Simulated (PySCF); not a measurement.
C2H4ClNSi, SMILES N#CC[SiH2]Cl. Heavy atoms are numbered as in [N:1]#[C:2][CH2:3][SiH2:4][Cl:5]. Hydrogens are named by the atom that carries them.

Geometry: B3LYP-D3(BJ)/def2-SVP. This is a generated structure with no PubChem entry under its InChIKey; it may be hypothetical. One conformer was computed; it need not be the lowest.

These are r2SCAN/def2-TZVP run with PySCF values and carry that method's errors.

ESP charges are fitted to the potential on shells at 1.4 to 2.0 van der Waals radii. Atomic charges (e), one atom of each kind:

| atom | Mulliken | ESP fit | meta-Löwdin | Löwdin |
|---|---|---|---|---|
| N1 | -0.07 | -0.46 | -0.23 | 0.05 |
| C2 | -0.16 | 0.38 | 0.10 | -0.24 |
| C3 (CH2) | -0.24 | -0.40 | -0.48 | -0.37 |
| Si4 (SiH2) | 0.42 | 0.29 | 0.73 | 0.04 |
| Cl5 | -0.24 | -0.12 | -0.28 | 0.23 |
| H on C3 | 0.16 | 0.18 | 0.17 | 0.17 |
| H on Si4 | -0.02 | -0.04 | -0.09 | -0.03 |

Q: Give the Mayer and Wiberg (Löwdin basis) orders of the bonds. (Estimate from the structure and the level; the computed values follow.)

A: 
```json
[
 {"bond": "N1–C2", "Mayer": "3.01", "Wiberg": "3.31"},
 {"bond": "C2–C3", "Mayer": "1.01", "Wiberg": "1.38"},
 {"bond": "C3–Si4", "Mayer": "0.93", "Wiberg": "1.09"},
 {"bond": "Si4–Cl5", "Mayer": "1.16", "Wiberg": "1.84"}
]
```
